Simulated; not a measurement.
Reaction (substitution at a C–I bond): `ICI` + `O=CO` → `O=COCI` + HI

Program: an electronic-structure code. Geometries: PBE0-D4/def2-TZVP. ΔE: electronic, gas phase. CCSD(T)/CBS is the MP2 limit (def2-TZVPP, def2-QZVPP) plus CCSD(T) − MP2 in def2-TZVPP, frozen cores. This one scheme is used for every species. Functionals use def2-TZVPP. Elements past krypton have def2 core potentials. For I outer-core shells are correlated without core-valence functions, which leaves a few kJ/mol of doubt a bond. One conformer a species, not always the lowest.

`ICI`:

```xyz
5

I    -0.986    0.253    1.741
C     0.158   -0.140   -0.002
I    -0.400    0.974   -1.720
H     0.038   -1.190   -0.242
H     1.190    0.103    0.223
```

`O=CO`:

Z-matrix (Å, degrees):
```
C
O 1 1.194
O 1 1.335 2 125.1
H 1 1.099 2 125.1 3 -180.0
H 3 0.969 1 107.3 2 0.0
```

`O=COCI`:

```xyz
8

O     0.035    1.758    0.444
C     0.328    0.787    1.068
O     0.365   -0.471    0.587
C     0.011   -0.633   -0.756
I    -2.108   -0.892   -1.015
H     0.618    0.767    2.127
H     0.280    0.235   -1.352
H     0.470   -1.551   -1.105
```

HI:

```xyz
2

I     0.688   -0.330    0.258
H    -0.688    0.330   -0.258
```

```json
{"level": "PBE-D4", "ΔE (kJ/mol)": "26.7"}
{"level": "BHLYP-D4", "ΔE (kJ/mol)": "23.6"}
{"level": "CAM-B3LYP-D4", "ΔE (kJ/mol)": "17.6"}
{"level": "ωB97M-V", "ΔE (kJ/mol)": "24.3"}
{"level": "r2SCANh", "ΔE (kJ/mol)": "22.6"}
{"level": "CAM-B3LYP", "ΔE (kJ/mol)": "18.0"}
{"level": "MP2/def2-TZVPP", "ΔE (kJ/mol)": "35.2"}
{"level": "MP2/CBS(def2)", "ΔE (kJ/mol)": "44.0"}
```

Problem. What does CCSD(T)/CBS give? (An estimate is asked.)

Solution. Computed: +33.0 kJ/mol. The listed levels differ from it by -6.3, -9.4, -15.4, -8.7, -10.4, -15.0, 2.2, 11.0 kJ/mol.

Largest T1 diagnostic among the species: 0.016.

From BLYP to BHLYP (50 % exact exchange), in def2-TZVPP and without D4, ΔE moves by −4.0 kJ/mol. At CCSD(T), def2-SVP lies −27.6 kJ/mol from the extrapolated value and def2-TZVPP −8.7 kJ/mol.

CCSD(T)/CBS has its own doubt, a few kJ/mol and more with outer-core shells, so smaller differences from it don't rank the levels.

Wall-clock times of runs on species here (2 to 8 atoms): PBE-D4/def2-TZVPP single point (4 runs), 0.4 to 3.1 s each on 2 to 4 threads; CCSD(T)/def2-SVP single point (4 runs), 0.35 to 7 s each on 2 to 4 threads; B3LYP-D4/def2-TZVPP single point (4 runs), 0.4 to 4.4 s each on 2 to 4 threads; wB97M-V/def2-TZVPP single point (4 runs), 1.2 to 11 s each on 2 to 4 threads; PBE0-D4/def2-TZVP relaxation (4 runs), 2 to 45 s each on 2 to 4 threads; CCSD(T)/def2-QZVPP single point (2 runs), 2.6 s to 8 min each on 2 threads. The processor was AMD EPYC (where recorded). Some hosts were shared, and the program was a development build.
